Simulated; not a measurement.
A nudged elastic band was laid between two geometries of CH₆O₂Sn (10 atoms, charge 0, multiplicity 1).

Method: RKS PBE0-D4/def2-SVP.

```
movable images  : 7
climbing image  : yes
spring          : 5.0 eV/Å²
optimiser       : quadratic models (default)
start path      : through a guess of the saddle point
force threshold : 0.03 eV/Å
iteration limit : 60
end points      : relaxed
```

Image 0:

```xyz
10
Properties=species:S:1:pos:R:3
Sn -0.614 -0.005 1.211
O -0.731 -0.293 -0.749
C 0.408 -0.597 -1.500
O 0.543 1.576 1.520
H 0.193 2.374 1.107
H 0.247 -1.280 1.951
H -2.232 0.289 1.665
H 0.934 -1.507 -1.147
H 1.149 0.226 -1.513
H 0.105 -0.783 -2.545
```

Image 8:

```xyz
10
Properties=species:S:1:pos:R:3
Sn -0.690 -0.025 1.169
O -0.713 -0.110 -0.813
C 0.419 -0.511 -1.528
O 0.660 1.330 1.695
H 0.455 2.207 1.351
H -0.071 -1.476 1.822
H -2.277 0.464 1.564
H 1.272 0.187 -1.413
H 0.166 -0.545 -2.602
H 0.779 -1.521 -1.245
```

(1) What changes between the two ends?

(2) Give the energies along the band, and the barrier.

(3) What is the geometry of the highest image?

(4) What are the harmonic wavenumbers there?

The band took 17 iterations and roughly 18 core-minutes.

## Answers

(1) No bond is made or broken.  The two ends are copies of one structure, up to a mirror image or an exchange of like atoms.

(2) The run converged. The highest image is number 4 of 0 to 8, 0.030 eV above the ends, which have the same energy within 2 meV. A vibrational analysis at the climbing image gives one clearly imaginary mode, 113i cm⁻¹: a first-order saddle point.

```tsv
image	path coordinate (Å)	energy (eV)
0	0.00	0.000
1	0.44	0.003
2	0.88	0.013
3	1.32	0.025
4	1.76	0.030
5	2.19	0.026
6	2.62	0.015
7	3.05	0.005
8	3.48	0.000
```

(3) 
```xyz
10
Properties=species:S:1:pos:R:3:forces:R:3
Sn -0.670 0.033 1.167 0.00 0.01 0.01
O -0.631 0.023 -0.813 0.02 -0.01 -0.02
C 0.403 -0.565 -1.549 -0.02 0.01 0.02
O 0.646 1.379 1.792 -0.01 0.01 -0.01
H 0.476 2.255 1.425 0.00 -0.02 0.01
H -0.054 -1.435 1.785 0.00 0.00 0.00
H -2.269 0.504 1.529 0.00 0.00 0.00
H 1.301 -0.816 -0.951 0.00 0.00 0.00
H 0.734 0.121 -2.349 0.01 0.00 -0.01
H 0.065 -1.499 -2.036 0.00 0.00 0.00
```

(4) 113i, 58, 159, 193, 256, 451, 531, 566, 624, 653, 671, 852, 1148, 1173, 1203, 1463, 1476, 1483, 1955, 1973, 2989, 3064, 3088, 3889 cm⁻¹.

Run time: 9.8 min on 2 threads of Arm Neoverse N1 (shared host), peak memory 0.24 GiB.
